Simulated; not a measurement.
Ideal-gas functions of `[CH3][V]([F])([F])=[S]` at 800 K and 1 bar, from a frequency run at PBE0-D4/def2-TZVP.

Molar mass 136.04 g/mol, point group Cs (symmetry number 1), electronic degeneracy 1, moments of inertia 158.297, 214.787, 222.675 u Å². Harmonic wavenumbers (cm⁻¹, unscaled): 153, 184, 185, 202, 218, 226, 563, 589, 625, 670, 772, 824, 1169, 1401, 1409, 3035, 3146, 3175.

Use S(trans) = R[1.5 ln M + 2.5 ln T − 1.1517]; rotational temperatures θ = 24.2544 K / I; S(rot) = R[ln(√π/σ · √(T³/θAθBθC)) + 1.5]; for each mode x = 1.438777 ν̃/T, S = R[x/(eˣ − 1) − ln(1 − e⁻ˣ)] and H = RT x/(eˣ − 1); 1 cm⁻¹ = 0.0119627 kJ/mol; R = 8.31446 J/(mol·K).

Q: By hand: the entropy, in J/(mol·K).

A: Translation 190.6. Rotation: θ = 0.1532, 0.1129, 0.1089 K, giving 126.7. Vibration, mode by mode: 19.07, 17.55, 17.50, 16.78, 16.15, 15.86, 8.56, 8.21, 7.77, 7.25, 6.22, 5.77, 3.52, 2.53, 2.50, 0.23, 0.19, 0.19, in all 155.8. Electronic 0.0. Sum 473.1 J/(mol·K).

Q: By hand: H − E and G − E in kJ/mol, counted from the electronic energy.

A: Zero-point energy ½ × 18546 × 0.0119627 = 110.9; thermal vibration 59.2; translation, rotation and pV give 4 RT = 26.6. H − E = 196.7 kJ/mol, and G − E = 196.7 − 800 × 473.1/1000 = -181.8 kJ/mol.

Vibration gives 33 % of the entropy.

Wall-clock times of runs on this molecule (8 atoms): PBE0-D4/def2-TZVP relaxation, 19 s; PBE0-D4/def2-TZVP vibrational analysis, 89 s. They ran on 4 threads of Intel Xeon Platinum 8488C. The hosts were shared, so the times are rough. The program was a development build.
